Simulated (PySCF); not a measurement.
Isomers of C6H12F2O, mass 138.086 u with the commonest isotopes. Level of theory: PBE0-D3(BJ)/def2-SVP geometry optimisation, gas phase (PySCF). One conformer each, none proved a minimum here; rigid rotors.

Question: Order these by dipole moment, smallest first.
A. `[CH3:1][C:2]([CH3:3])([F:4])[O:5][C:6]([CH3:7])([CH3:8])[F:9]` with C1–C2–O5–C6 176°, C2–O5–C6–C7 176°
B. `[CH3:1][O:2][C:3]([CH3:4])([CH3:5])[CH2:6][CH:7]([F:8])[F:9]` with C1–O2–C3–C4 56°, O2–C3–C6–C7 -56°, C3–C6–C7–F8 -73°
C. `[CH3:1][C@H:2]([CH2:3][F:4])[O:5][C:6]([CH3:7])([CH3:8])[F:9]` with C1–C2–C3–F4 59°, C1–C2–O5–C6 -127°, C2–O5–C6–C7 65°
D. `[CH3:1][CH2:2][O:3][C@H:4]([CH2:5][CH3:6])[CH:7]([F:8])[F:9]` with C1–C2–O3–C4 179°, C2–O3–C4–C5 -145°, O3–C4–C5–C6 62°, O3–C4–C7–F8 -64°
E. `[CH3:1][CH:2]([CH3:3])[O:4][C@H:5]([CH3:6])[CH:7]([F:8])[F:9]` with C1–C2–O4–C5 157°, C2–O4–C5–C6 -111°, O4–C5–C7–F8 -66°

Answer: A (0.27 D), D (1.36 D), E (1.88 D), C (2.34 D), B (2.96 D).

Question: Order these by out-of-plane moment Σ m c² = (Ia + Ib − Ic)/2, smallest first.
A. `[CH3:1][C:2]([CH3:3])([F:4])[O:5][C:6]([CH3:7])([CH3:8])[F:9]` with C1–C2–O5–C6 176°, C2–O5–C6–C7 176°
B. `[CH3:1][CH2:2][O:3][C@H:4]([CH2:5][CH3:6])[CH:7]([F:8])[F:9]` with C1–C2–O3–C4 179°, C2–O3–C4–C5 -145°, O3–C4–C5–C6 62°, O3–C4–C7–F8 -64°
C. `[CH3:1][CH:2]([CH3:3])[O:4][C@H:5]([CH3:6])[CH:7]([F:8])[F:9]` with C1–C2–O4–C5 157°, C2–O4–C5–C6 -111°, O4–C5–C7–F8 -66°
D. `[CH3:1][O:2][C:3]([CH3:4])([CH3:5])[CH2:6][CH:7]([F:8])[F:9]` with C1–O2–C3–C4 56°, O2–C3–C6–C7 -56°, C3–C6–C7–F8 -73°
E. `[CH3:1][C@H:2]([CH2:3][F:4])[O:5][C:6]([CH3:7])([CH3:8])[F:9]` with C1–C2–C3–F4 59°, C1–C2–O5–C6 -127°, C2–O5–C6–C7 65°

Answer: B (21.08 u·Å²), C (30.56 u·Å²), E (63.12 u·Å²), D (98.57 u·Å²), A (100.31 u·Å²).

Question: Order these by rotational constant C, largest first.
A. `[CH3:1][CH2:2][O:3][C@H:4]([CH2:5][CH3:6])[CH:7]([F:8])[F:9]` with C1–C2–O3–C4 179°, C2–O3–C4–C5 -145°, O3–C4–C5–C6 62°, O3–C4–C7–F8 -64°
B. `[CH3:1][O:2][C:3]([CH3:4])([CH3:5])[CH2:6][CH:7]([F:8])[F:9]` with C1–O2–C3–C4 56°, O2–C3–C6–C7 -56°, C3–C6–C7–F8 -73°
C. `[CH3:1][C:2]([CH3:3])([F:4])[O:5][C:6]([CH3:7])([CH3:8])[F:9]` with C1–C2–O5–C6 176°, C2–O5–C6–C7 176°
D. `[CH3:1][C@H:2]([CH2:3][F:4])[O:5][C:6]([CH3:7])([CH3:8])[F:9]` with C1–C2–C3–F4 59°, C1–C2–O5–C6 -127°, C2–O5–C6–C7 65°
E. `[CH3:1][CH:2]([CH3:3])[O:4][C@H:5]([CH3:6])[CH:7]([F:8])[F:9]` with C1–C2–O4–C5 157°, C2–O4–C5–C6 -111°, O4–C5–C7–F8 -66°

Answer: C (1154 MHz), B (938.8 MHz), D (849.4 MHz), E (793.2 MHz), A (765.0 MHz).

```csv
SMILES,point group,Ia (u·Å²),Ib (u·Å²),Ic (u·Å²),κ,μa (D),μb (D),μc (D)
C[C@H](CF)OC(C)(C)F,C1,186.51,534.73,595.01,-0.90,1.83,1.44,0.23
CC(C)O[C@H](C)C(F)F,C1,195.13,503.11,637.11,-0.76,1.35,1.18,0.56
CC(C)(F)OC(C)(C)F,C2,201.74,436.72,437.85,-1.00,0.00,0.27,0.00
CCO[C@H](CC)C(F)F,C1,293.41,409.40,660.65,-0.02,1.04,0.87,0.12
COC(C)(C)CC(F)F,C1,202.06,533.37,538.30,-0.99,2.93,0.47,0.10
```

Run times: 5 timed runs behind this (PBE0-D3(BJ)/def2-SVP geometry optimisation; inputs of 21 atoms) needed 2.6 to 5.6 min of wall time each (median 4.2 min), on one thread of Arm Neoverse N1 or Arm Neoverse V1. The hosts were shared, so the times are rough.
